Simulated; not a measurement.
Program: an electronic-structure code. Geometries: PBE0-D4/def2-TZVP. ΔE: electronic, gas phase. CCSD(T)/CBS adds triple-zeta CCSD(T) − MP2 to the extrapolated MP2 energy (def2 sets, frozen cores). This one scheme is used for every species. Functionals use def2-TZVPP. For Ge outer-core shells are correlated without core-valence functions, which leaves a few kJ/mol of doubt a bond. Scalar relativity is left out up to krypton. One conformer a species, not always the lowest.

`BC[SiH](O)F` + `[NH2][GeH2][OH]` → `[OH][GeH2][NH][SiH](O)F` + `BC`  (ligand exchange at the Si–C bond)

```json
{"level": "ωB97X-V", "ΔE (kJ/mol)": "-79.4"}
{"level": "r2SCAN", "ΔE (kJ/mol)": "-77.2"}
{"level": "MP2/def2-TZVPP", "ΔE (kJ/mol)": "-81.9"}
{"level": "CCSD/def2-TZVPP", "ΔE (kJ/mol)": "-81.7"}
{"level": "HF/def2-QZVPP", "ΔE (kJ/mol)": "-84.6"}
{"level": "MP2/def2-QZVPP", "ΔE (kJ/mol)": "-81.0"}
{"level": "HF/CBS(def2)", "ΔE (kJ/mol)": "-84.5"}
{"level": "MP2/CBS(def2)", "ΔE (kJ/mol)": "-80.4"}
```

Task: What does CCSD(T)/CBS give? (Best estimate.)

Result: the program gave: -79.9 kJ/mol. The listed levels differ from it by 0.5, 2.7, -2.0, -1.8, -4.7, -1.1, -4.6, -0.5 kJ/mol.

Largest T1 diagnostic among the species: 0.012.

The D4 term adds −5.4 kJ/mol with B3LYP and −2.9 kJ/mol with PBE0; it sums over pairs of atoms, weighted by their polarisabilities, and B3LYP, whose exchange is more repulsive, gets the larger term. From PBE to PBE0 (25 % exact exchange), in def2-TZVPP and without D4, ΔE moves by −4.2 kJ/mol.

B3LYP here is the variant with VWN-RPA as its local correlation; programs differ in this.

CCSD(T)/CBS has its own doubt, a few kJ/mol and more with outer-core shells, so smaller differences from it don't rank the levels.

Wall times of runs on species here (7 to 12 atoms): PBE0-D4/def2-TZVPP single point (4 runs), 1.3 to 3.8 s each on 2 to 4 threads, plus one NVIDIA H100 GPU for one of the runs; PBE0-D4/def2-TZVP vibrational analysis (3 runs), 38 s to 2.2 min each on 2 to 4 threads. They ran on AMD EPYC 7R13 or Arm Neoverse V1 (where recorded). Some hosts and some GPUs were shared, so the times are rough. The program was a development build.
